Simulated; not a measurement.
Values are calculated unless marked as measured or tabulated.
Re19+, 56 electrons, occupied as [Ar] 3d10 4s2 4p5.5 4d10 4f10 5d0.5 (fractional occupations, a model configuration). Level of theory: scalar-relativistic Kohn-Sham, Wu-Cohen GGA, spin-polarised, spherical densities, point nucleus; open shells are filled with parallel spins first (spin-orbit coupling, left out, can overturn this in heavy ions) (a radial shooting solver on a logarithmic mesh with Libxc functionals).

Unscreened Slater integrals over Kohn-Sham orbitals (hartree). They are taken over the spin-up orbitals.

F0(5d,5d): 0.87946
F2(5d,5d): 0.46803
F4(5d,5d): 0.32424
F0(5d,4f): 1.0866
F2(5d,4f): 0.34311
F4(5d,4f): 0.17816
G1(5d,4f): 0.10818
G3(5d,4f): 0.11372
G5(5d,4f): 0.095198
F0(5d,4d): 1.0924
F2(5d,4d): 0.33746
F4(5d,4d): 0.17047
G0(5d,4d): 0.084442
G2(5d,4d): 0.10606
G4(5d,4d): 0.090671
F0(5d,4p): 1.0995
F2(5d,4p): 0.32517
G1(5d,4p): 0.091812
G3(5d,4p): 0.086539
F0(4f,4f): 1.8499
F2(4f,4f): 0.94613
F4(4f,4f): 0.60891
F6(4f,4f): 0.44273
F0(4f,4d): 1.8551
F2(4f,4d): 0.92798
F4(4f,4d): 0.60276
G1(4f,4d): 1.0478
G3(4f,4d): 0.68688
G5(4f,4d): 0.49411
F0(4f,4p): 1.8941
F2(4f,4p): 0.96094
G2(4f,4p): 0.82457
G4(4f,4p): 0.58366
F0(4d,4d): 1.8814
F2(4d,4d): 0.96187
F4(4d,4d): 0.64846
F0(4d,4p): 1.9189
F2(4d,4p): 0.98869
G1(4d,4p): 1.2490
G3(4d,4p): 0.78899
F0(4p,4p): 1.9619
F2(4p,4p): 1.0280

Derived for the open shells (J is the average intra-shell exchange parameter used in DFT+U). 4p: J = F2/5 = 0.2056 hartree. 4f: F4/F2 = 0.644, F6/F2 = 0.468, J = (286 F2 + 195 F4 + 250 F6)/6435 = 0.07770 hartree. 5d: Racah B = F2/49 - 5 F4/441 = 0.005875 hartree, C = 35 F4/441 = 0.02573 hartree, C/B = 4.38, F4/F2 = 0.693, J = (F2 + F4)/14 = 0.05659 hartree.

The run behind this took 0.32 s (wall time) on one thread of Arm Neoverse N1. The host was shared with other jobs, which can slow a run.
